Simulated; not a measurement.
A set of 12 reactions (substitution), with CCSD(T)/CBS values in kJ/mol:

| reaction | ΔE |
| --- | --- |
| `C[C@@H]1O[C@H]1C` + `[F][SnH]([SH])[Cl]` → `C[S][SnH]([F])[Cl]` + `CC1CO1` | 27.9 |
| `C[C@@H]1O[C@H]1C` + `OB(Br)Br` → `COB(Br)Br` + `CC1CO1` | 68.8 |
| `CC#CNC` + `CNCN` → `CNCNC` + `C#CNC` | 46.8 |
| `[SiH3][SiH2]CS` + H₂Te → `[SiH3][SiH2]C[TeH]` + H₂S | -33.3 |
| `C#C[Si](F)(F)C#C` + H₂S → `C#CS` + `C#C[SiH](F)F` | 85.4 |
| `C[C@H]1C[Si@H]1Cl` + `B1[NH][AlH][SiH2]1` → `C[N]1B[SiH2][AlH]1` + `Cl[SiH]1CC1` | 32.9 |
| `FB(F)C[SiH3]` + `[OH][SnH3]` → `[SiH3]C[O][SnH3]` + `FBF` | 129.4 |
| `C[AsH]N[SiH3]` + `[CH3][SbH][SH]` → `C[S][SbH][CH3]` + `[SiH3]N[AsH2]` | 36.1 |
| `O[SiH2]/C=C/Cl` + H₂Se → `O[SiH2]/C=C/[SeH]` + HCl | -18.7 |
| `OC/C=C/Cl` + HCl → `Cl/C=C/CCl` + H₂O | -26.6 |
| `O=C(O)c1ccc(Br)cc1` + `O[SiH3]` → `O=C(O)O[SiH3]` + `Brc1ccccc1` | 3.8 |
| `N[SiH](O)CCl` + NH₃ → `NC[SiH](N)O` + HCl | 24.1 |

Calculated with an electronic-structure code (gas phase, PBE0-D4/def2-TZVP geometries, no zero-point term in ΔE). CBS: MP2 limit from def2 TZ/QZ plus the TZ coupled-cluster correction, frozen cores. This one scheme is used for every species. Double bonds are as drawn, so ΔE can hold a change between cis and trans. DFT in def2-TZVPP. B3LYP here is the variant with VWN-RPA as its local correlation; programs differ in this. def2 core potentials past Kr. For As, Br, Sb, Se, Sn, Te outer-core shells are correlated without core-valence functions, which leaves a few kJ/mol of doubt a bond. Scalar relativity is left out up to krypton. Each species was taken in one conformer, which may not be the lowest.

Question: Give the mean, mean absolute and largest difference (level minus CCSD(T)/CBS, kJ/mol) for: PBE-D4, r2SCAN-D4, B3LYP-D4, B2PLYP, PBE, r2SCAN, PBE0, SCS-MP2/def2-TZVPP, CCSD(T)/def2-TZVPP, HF/def2-QZVPP, MP2/def2-QZVPP, SCS-MP2/def2-QZVPP, HF/CBS(def2), CCSD/CBS(def2). (Estimate.)

Answer: the program gave:
| level | mean | mean absolute | largest |
| --- | --- | --- | --- |
| PBE-D4 | -0.7 | 4.3 | -14.7 |
| r2SCAN-D4 | 1.4 | 3.7 | 10.6 |
| B3LYP-D4 | -1.2 | 4.2 | 8.3 |
| B2PLYP | 0.2 | 3.5 | 10.6 |
| PBE | -0.1 | 5.4 | -17.3 |
| r2SCAN | 1.5 | 4.3 | 11.6 |
| PBE0 | 0.9 | 5.6 | 14.4 |
| SCS-MP2/def2-TZVPP | -0.2 | 1.9 | 2.9 |
| CCSD(T)/def2-TZVPP | 0.6 | 2.6 | 6.2 |
| HF/def2-QZVPP | 0.3 | 7.5 | -22.0 |
| MP2/def2-QZVPP | 0.3 | 2.8 | -4.6 |
| SCS-MP2/def2-QZVPP | -0.5 | 0.9 | -2.0 |
| HF/CBS(def2) | 0.2 | 7.5 | -22.1 |
| CCSD/CBS(def2) | 0.3 | 1.2 | -3.4 |

The largest T1 diagnostic in the set is 0.015, for `B1[NH][AlH][SiH2]1` (customary mark 0.02).

CCSD(T)/CBS is a level of theory with its own doubt, and the functionals carry their triple-zeta basis error, so these figures describe this set and don't rank the functionals.

Wall-clock times of runs on species here (2 to 15 atoms): PBE-D4/def2-TZVPP single point (43 runs), 0.2 to 5.5 s each on 2 to 4 threads, plus one NVIDIA H100 GPU for 2 of the runs; B3LYP-D4/def2-TZVPP single point (43 runs), 0.25 to 11 s each on 2 to 4 threads, plus one NVIDIA H100 GPU for 2 of the runs; MP2/def2-QZVPP single point (34 runs), 4.3 to 53 s each on 2 to 4 threads, plus one NVIDIA H100 GPU for 2 of the runs; CCSD(T)/def2-TZVPP single point (43 runs), 0.25 s to 8.7 min each on 2 to 4 threads, plus one NVIDIA H100 GPU for 3 of the runs. They ran on various AMD EPYC, Arm Neoverse and Intel Xeon processors (where recorded). Some hosts and some GPUs were shared with other jobs. The program was a development build.
